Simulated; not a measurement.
A set of 12 reactions (ligand exchange), with CCSD(T)/CBS values in kJ/mol:

```json
{"reaction": "`[AlH2][SiH2][SiH2][SiH3]` + `N[SiH2]F` → `F[SiH2][NH][AlH2]` + `[SiH3][SiH2][SiH3]`", "ΔE": "-83.5"}
{"reaction": "`B/C=N/C` + `CB[SiH2]S` → `BS[SiH2]BC` + `C=NC`", "ΔE": "-88.0"}
{"reaction": "`BC(C)Br` + `F[SiH2][SeH]` → `B[Se][SiH2]F` + `CCBr`", "ΔE": "-61.8"}
{"reaction": "`[AlH2][SiH2][SiH2][SiH3]` + `NC#C[SiH3]` → `[AlH2][NH]C#C[SiH3]` + `[SiH3][SiH2][SiH3]`", "ΔE": "-88.0"}
{"reaction": "`N[SiH](Cl)O[SiH3]` + H–F → `F[SiH](Cl)O[SiH3]` + NH₃", "ΔE": "-83.5"}
{"reaction": "`[Cl][SnH]([Cl])[SeH]` + CH₃NH₂ → `C[NH][SnH]([Cl])[Cl]` + H₂Se", "ΔE": "71.6"}
{"reaction": "`CBBF` + `O[SiH2]F` → `CBO[SiH2]F` + `BF`", "ΔE": "-164.9"}
{"reaction": "`OBO` + `[OH][SnH3]` → `OB[O][SnH3]` + H₂O", "ΔE": "-20.0"}
{"reaction": "`[SiH3]O[SiH](S)Cl` + `[CH2]1[NH][AlH]1` → `[SiH3][N]1[CH2][AlH]1` + `O[SiH](S)Cl`", "ΔE": "31.9"}
{"reaction": "`OBC(F)Cl` + `[NH2][GaH2]` → `OB[NH][GaH2]` + `FCCl`", "ΔE": "-91.5"}
{"reaction": "`C=[CH][Sn]([F])([F])[F]` + HI → `[F][Sn]([F])([F])[I]` + `C=C`", "ΔE": "-99.6"}
{"reaction": "`CBBF` + `OBO` → `OBOBF` + `BC`", "ΔE": "-149.2"}
```

Computed with an electronic-structure code on PBE0-D4/def2-TZVP structures; ΔE is electronic, products minus reactants. CCSD(T)/CBS is the MP2 limit (def2-TZVPP, def2-QZVPP) plus CCSD(T) − MP2 in def2-TZVPP, frozen cores. This one scheme is used for every species. DFT in def2-TZVPP. B3LYP here is the variant with VWN-RPA as its local correlation; programs differ in this. Elements past krypton have def2 core potentials. For Br, Ga, I, Se, Sn outer-core shells are correlated without core-valence functions, which leaves a few kJ/mol of doubt a bond. Scalar relativity is left out up to krypton. One conformer a species, not always the lowest. Close contacts that the SMILES don't draw, and that count in the energies: H···Al 2.01 Å in `[AlH2][SiH2][SiH2][SiH3]`; Br···B 2.28 Å in `BC(C)Br`; Ga···O 2.21 Å in `OB[NH][GaH2]`.

(1) Give the mean, mean absolute and largest difference (level minus CCSD(T)/CBS, kJ/mol) for: PBE-D4, PBE0-D4, ωB97X-V, PBE0, B3LYP, HF/def2-TZVPP, MP2/def2-TZVPP, SCS-MP2/def2-TZVPP, CCSD/def2-TZVPP, CCSD(T)/def2-TZVPP, MP2/def2-QZVPP, SCS-MP2/def2-QZVPP, MP2/CBS(def2), CCSD/CBS(def2). (Estimate.)

The largest T1 diagnostic in the set is 0.015, for `[CH2]1[NH][AlH]1` (customary mark 0.02).

CCSD(T)/CBS is a level of theory with its own doubt, and the functionals carry their triple-zeta basis error, so these figures describe this set and don't rank the functionals.

Answers

(1) The program gave:
```
             level  mean  mean absolute  largest
            PBE-D4   8.5           10.4     25.4
           PBE0-D4   6.2            7.3     20.8
           ωB97X-V   1.4            2.4      6.2
              PBE0   5.9            6.8     16.4
             B3LYP  -0.2            5.5    -12.2
     HF/def2-TZVPP  -8.9           15.5    -34.7
    MP2/def2-TZVPP  -3.4            5.2    -10.1
SCS-MP2/def2-TZVPP  -4.3            6.4    -16.3
   CCSD/def2-TZVPP  -1.3            4.5     12.7
CCSD(T)/def2-TZVPP  -0.5            3.2     13.8
    MP2/def2-QZVPP  -3.3            3.7     -9.4
SCS-MP2/def2-QZVPP  -4.2            5.0    -15.8
     MP2/CBS(def2)  -2.8            3.8     -8.0
    CCSD/CBS(def2)  -0.7            2.1     -4.9
```

Wall times of runs on species here (2 to 13 atoms): PBE-D4/def2-TZVPP single point (44 runs), 0.2 to 5.5 s each on 2 to 4 threads, plus one NVIDIA H100 GPU for one of the runs; PBE0-D4/def2-TZVPP single point (44 runs), 0.15 to 6.5 s each on 2 to 4 threads, plus one NVIDIA H100 GPU for one of the runs; CCSD(T)/def2-QZVPP single point (12 runs), 0.75 s to 1.9 min each on 2 to 4 threads, plus one NVIDIA H100 GPU for 3 of the runs; MP2/def2-QZVPP single point (32 runs), 4.8 to 50 s each on 2 to 4 threads, plus one NVIDIA H100 GPU for one of the runs; CCSD(T)/def2-TZVPP single point (44 runs), 0.25 s to 6.7 min each on 2 to 4 threads, plus one NVIDIA H100 GPU for one of the runs; PBE0-D4/def2-TZVP vibrational analysis (37 runs), 0.8 s to 4 min each on 2 to 4 threads, plus one NVIDIA H100 GPU for one of the runs. They ran on various AMD EPYC, Arm Neoverse and Intel Xeon processors (where recorded). Some hosts and some GPUs were shared with other jobs. The program was a development build.
